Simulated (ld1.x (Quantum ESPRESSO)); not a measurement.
Logarithmic derivatives: Tb (Z = 65), ultrasoft

```
Element                 : Tb
Generator               : ld1.x (Quantum ESPRESSO) 7.5
Type                    : ultrasoft
Functional              : PBE
Relativity              : scalar-relativistic
Frozen core             : [Kr] 4d10
Valence charge          : 19
Reference configuration : 4f9 5s2 5p6 5d0 6s1.5 6p0 (charge +0.5)
Partial waves           : 5s (bound): rcut 1.80, rcutus 2.15 bohr; 6s (bound): rcut 1.80, rcutus 2.15 bohr; 5p (bound): rcut 2.60, rcutus 3.45 bohr; 6p (bound, empty): rcut 2.60, rcutus 3.45 bohr; 5d (bound, empty): rcut 2.65, rcutus 3.20 bohr; 5d channel at 1.45 Ry: rcut 2.65, rcutus 3.20 bohr; 4f (bound): rcut 0.90, rcutus 1.10 bohr; 4f channel at 1.25 Ry: rcut 0.90, rcutus 1.10 bohr
Local potential         : all-electron potential smoothed inside 3.10 bohr (lloc = -1)
Core correction         : none
Augmentation charge     : PSQ, inside the norm-conserving radii
```

The phase is arctan(r·u′/u) with u = r·R(r), unwrapped; energies in Ry, scanned from -6 to 5 Ry. A pole is an energy at which the radial function vanishes at the test radius. The pseudo phase is shifted by a multiple of π to meet the all-electron one at the reference energy, and phase errors are pseudo minus all-electron; the curves can meet again beyond the range given. Levels narrower than the energy grid can be missing from the lists of poles. n/a: not evaluated, since a narrow level or a reset projector energy made the automatic matching unsafe.

```tsv
channel	radius (bohr)	reference energy (Ry)	poles, all-electron	poles, pseudo	unbroken range about the reference energy with phases within 0.05 rad	phase error 1 Ry above the reference energy (rad)
s	3.74	-0.45	0.56, 5.00	0.55, 4.81	n/a	n/a
p	3.74	-0.23	-2.02, 1.40	-2.02, 0.83, 3.21	below 0.2	-0.114
d	3.74	-0.29	0.02, 3.01	0.02, 3.23	below 3.8	+0.008
f	3.74	-0.44	-0.43, 1.96	-0.43, 1.96	below 3.2	+0.001
```

Phases in the p channel:

```
E (Ry)  all-electron  pseudo
 -6.00         1.456   1.456
 -5.48         1.450   1.450
 -4.96         1.443   1.443
 -4.44         1.434   1.435
 -3.92         1.424   1.424
 -3.40         1.410   1.410
 -2.88         1.390   1.390
 -2.36         1.350   1.349
 -1.84        -1.756  -1.756
 -1.32        -1.836  -1.837
 -0.80        -1.953  -1.955
 -0.28        -2.362  -2.362
  0.24        -4.057  -4.106
  0.76        -4.554  -4.667
  1.28        -4.691  -6.039
  1.80        -4.773  -7.661
  2.32        -4.854  -7.777
  2.84        -5.001  -7.829
  3.36        -5.673  -7.862
  3.88        -7.392  -7.889
  4.40        -7.672  -7.913
  4.92        -7.763  -7.937
```

The run behind this took 1.6 s of wall time on one thread (processor not recorded).
